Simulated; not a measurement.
Species: neutral moscovium. Configuration: [Rn] 5f14 6d10 7s2 7p3 (a chosen configuration; the ground configuration is not known). Method: scalar-relativistic Kohn-Sham, TASK exchange with Perdew-Wang LDA correlation, spin-polarised, spherical densities, finite nucleus; open shells are filled with parallel spins first (spin-orbit coupling, left out, can overturn this in heavy ions); meta-GGA in the generalised Kohn-Sham scheme; Fermi nuclear charge, rms radius 6.1 fm (estimated from 0.836 A^(1/3) + 0.57 fm); computed with a radial shooting solver on a logarithmic mesh with Libxc functionals.

Radial electron density D(r) = 4 pi r^2 rho(r):

| r (bohr) | D(r) (e/bohr) | spin D(r) |
|---|---|---|
| 0.001843 | 130.7 | -0.000910 |
| 0.002163 | 144.4 | -0.000903 |
| 0.002538 | 157.4 | -0.000836 |
| 0.002979 | 169.0 | -0.000682 |
| 0.003496 | 178.1 | -0.000407 |
| 0.004102 | 184.0 | 0.0000307 |
| 0.004814 | 185.9 | 0.000682 |
| 0.005649 | 183.5 | 0.00160 |
| 0.00663 | 177.3 | 0.00286 |
| 0.00778 | 168.4 | 0.00450 |
| 0.00913 | 159.3 | 0.00654 |
| 0.01071 | 153.2 | 0.00893 |
| 0.01257 | 153.5 | 0.0115 |
| 0.01475 | 162.9 | 0.0140 |
| 0.01731 | 181.5 | 0.0158 |
| 0.02032 | 206.1 | 0.0163 |
| 0.02384 | 229.4 | 0.0145 |
| 0.02798 | 242.8 | 0.0100 |
| 0.03284 | 240.1 | 0.00323 |
| 0.03853 | 222.7 | -0.00401 |
| 0.04522 | 201.5 | -0.00820 |
| 0.05307 | 192.0 | -0.00564 |
| 0.06227 | 203.4 | 0.00444 |
| 0.0725 | 226.8 | 0.0164 |
| 0.08508 | 243.3 | 0.0221 |
| 0.09984 | 232.3 | 0.0143 |
| 0.1172 | 198.5 | 0.0000815 |
| 0.1375 | 170.6 | -0.00197 |
| 0.1613 | 171.2 | 0.0166 |
| 0.1893 | 188.2 | 0.0345 |
| 0.2222 | 186.2 | 0.0231 |
| 0.2607 | 150.0 | -0.00280 |
| 0.306 | 104.3 | 0.00861 |
| 0.3591 | 80.70 | 0.0593 |
| 0.4214 | 80.70 | 0.0691 |
| 0.4945 | 81.77 | 0.00340 |
| 0.5803 | 70.46 | -0.0296 |
| 0.681 | 52.70 | 0.0722 |
| 0.7991 | 38.30 | 0.207 |
| 0.9378 | 29.32 | 0.171 |
| 1.101 | 22.92 | -0.0453 |
| 1.291 | 17.19 | -0.192 |
| 1.516 | 12.09 | -0.0233 |
| 1.779 | 8.066 | 0.449 |
| 2.087 | 5.199 | 0.979 |
| 2.449 | 3.291 | 1.29 |
| 2.874 | 2.066 | 1.28 |
| 3.373 | 1.270 | 1.02 |
| 3.958 | 0.7292 | 0.665 |
| 4.645 | 0.3655 | 0.352 |
| 5.451 | 0.1498 | 0.148 |
| 6.397 | 0.04846 | 0.0482 |
| 7.507 | 0.01240 | 0.0124 |
| 8.809 | 0.002479 | 0.00248 |
| 10.34 | 0.0003682 | 0.000368 |

D(r) has 5 maxima, at r = 0.00478, 0.0296, 0.0871, 0.203, 0.468 bohr, and minima at 0.0115, 0.0526, 0.148, 0.383 bohr, inside which lie 1.76, 10.40, 30.19, 62.65 electrons.

Run time: the run behind this took 0.39 s (wall time) on one thread (processor not recorded).
